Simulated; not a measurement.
Values are calculated unless marked as measured or tabulated.
Pu66+, configuration [Ar] 3d10.

Level of theory: Dirac Kohn-Sham, PBE, spin-unpolarised, spherical densities, finite nucleus; Fermi nuclear charge, rms radius 5.8948 fm (a radial shooting solver on a logarithmic mesh with Libxc functionals).

Energy parts (eV):
part                       energy
total                  -699479.42
kinetic                 884465.43
electron-nucleus      -1677826.22
Hartree                 102898.30
exchange-correlation     -9016.93

Orbitals (lengths in bohr, moments of r in powers of bohr):
orbital  occ.  eigenvalue (eV)  <1/r>  small-component weight
1s1/2       2        -126238.3  127.3                1.34e-01
2s1/2       2        -27204.75  32.44                3.18e-02
2p1/2       2        -26455.75  32.43                3.20e-02
2p3/2       4        -22166.95  23.44                2.69e-02
3s1/2       2        -9843.281  12.05                1.14e-02
3p1/2       2        -9509.774  11.96                1.14e-02
3p3/2       4        -8466.153  9.583                9.94e-03
3d3/2       4        -7955.220  9.454                9.75e-03
3d5/2       6        -7741.245  8.984                9.40e-03
4s1/2       0        -4955.456  5.919                5.41e-03
4p1/2       0        -4809.135  5.850                5.34e-03
4p3/2       0        -4433.006  5.001                4.88e-03

The highest occupied level is 3d5/2 at -7741.2 eV. Summed over all electrons, <r^2> = 0.4096 bohr^2, which gives a Langevin (diamagnetic) susceptibility term of -0.324 x 10^-6 cm^3/mol. The electron density at the nucleus is 7.167e+06 e/bohr^3.

Run time: the run behind this took 0.08 s of wall time on one thread (processor not recorded).
